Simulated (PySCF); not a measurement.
Ligands exchanged one at a time, In SiH3-N(CH3)2. All species are isolated molecules in the gas phase. One relaxed conformer stands for each flexible species; it need not be the lowest. Strings in code marks are SMILES.

These are B3LYP-D3(BJ)/def2-TZVP // B3LYP-D3(BJ)/def2-SVP (PySCF 2.14.0) values and carry that method's errors. B3LYP has the VWN-RPA correlation part, as in Gaussian. Excitations are Tamm–Dancoff values on a coarser integration grid. The basis has no diffuse functions, so Rydberg states are missing or too high.

```csv
species,S1 excitation (TDA) (eV),HOMO–LUMO gap (eV),LUMO (eV),brightest of the four lowest singlets (TDA) (eV),S1–T1 gap (TDA) (eV),S1 oscillator strength
0 of 3 SiH3 replaced by N(CH3)2,___,4.08,-2.74,5.51,___,0.000
1 of 3 SiH3 replaced by N(CH3)2,___,3.84,-1.95,___,1.17,0.154
2 of 3 SiH3 replaced by N(CH3)2,3.61,___,-1.27,3.65,0.74,0.020
3 of 3 SiH3 replaced by N(CH3)2 (`C[N](C)[In]([N](C)C)[N](C)C`),3.37,___,-1.19,4.34,0.48,0.035
```

### Question
Fill in the missing entries.

### Answer

- 0 of 3 SiH3 replaced by N(CH3)2, S1 excitation (TDA) (eV): 3.19
- 0 of 3 SiH3 replaced by N(CH3)2, S1–T1 gap (TDA) (eV): 0.45
- 1 of 3 SiH3 replaced by N(CH3)2, S1 excitation (TDA) (eV): 3.63
- 1 of 3 SiH3 replaced by N(CH3)2, brightest of the four lowest singlets (TDA) (eV): 3.63
- 2 of 3 SiH3 replaced by N(CH3)2, HOMO–LUMO gap (eV): 4.09
- 3 of 3 SiH3 replaced by N(CH3)2 (`C[N](C)[In]([N](C)C)[N](C)C`), HOMO–LUMO gap (eV): 4.27
